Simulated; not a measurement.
Reactions of B₂F₄ (`FB(F)B(F)F`).

Computed with an electronic-structure code on PBE0-D4/def2-TZVP structures; ΔE is electronic, products minus reactants. CCSD(T)/CBS adds triple-zeta CCSD(T) − MP2 to the extrapolated MP2 energy (def2 sets, frozen cores). This one scheme is used for every species, atoms too. Functionals use def2-TZVPP. Open shells (•) are unrestricted, without spin–orbit coupling. Spin–orbit coupling would lower the free atoms: a little for B, F. Bonds to Br, Se are less sure, by a few kJ/mol each and by 10 to 20 or more in all where they break to atoms, as the def2 sets lack core-valence functions. Scalar relativity is left out up to krypton. Each species was taken in one conformer, which may not be the lowest.

```
                                                 reaction  CCSD(T)/CBS(def2) (kJ/mol)
                               `FB(F)B(F)F` → 2 B• + 4 F•                           ?
                      `FB(F)B(F)F` + H₂ → `FBB(F)F` + H–F                           ?
`FB(F)B(F)F` + `C#CO[SiH3]` → `C#CB(F)F` + `FB(F)O[SiH3]`                        -297
 `FB(F)B(F)F` + `F[SiH](F)F` → `FB(F)[Si](F)(F)F` + `FBF`                           4
            `FB(F)B(F)F` + `N=C=O` → `O=C=NB(F)F` + `FBF`                        -127
                   `FB(F)B(F)F` + HBr → `FB(F)Br` + `FBF`                         -96
                                `FB(F)B(F)F` → 2 `F[B]F`•                           ?
                        `FB(F)B(F)F` + H₂ → `FBF` + `FBF`                         -56
               `FB(F)B(F)F` + H₂Se → `FB(F)[SeH]` + `FBF`                         -86
            `FB(F)B(F)F` + `C=NO` → `C=NB(F)F` + `OB(F)F`                        -391
```

(1) Fill in the missing values. (An estimate is asked.)

Largest T1 diagnostic: 0.018, for `N=C=O`.

## Answers

(1) Computed: `FB(F)B(F)F` → 2 B• + 4 F•: +2910.2 kJ/mol; `FB(F)B(F)F` + H₂ → `FBB(F)F` + H–F: +140.7 kJ/mol; `FB(F)B(F)F` → 2 `F[B]F`•: +444.9 kJ/mol.

Wall times of runs on species here (2 to 8 atoms): PBE0-D4/def2-TZVPP single point (20 runs), 0.05 to 2.4 s each; PBE0-D4/def2-TZVP relaxation (20 runs), 0.15 to 98 s each; CCSD(T)/def2-TZVPP single point (20 runs), 0.1 s to 1.9 min each; PBE0-D4/def2-TZVP vibrational analysis (20 runs), 0.15 to 92 s each. They ran on 2 to 4 threads of various AMD EPYC, Arm Neoverse and Intel Xeon processors (where recorded). Some hosts were shared with other jobs. The program was a development build.
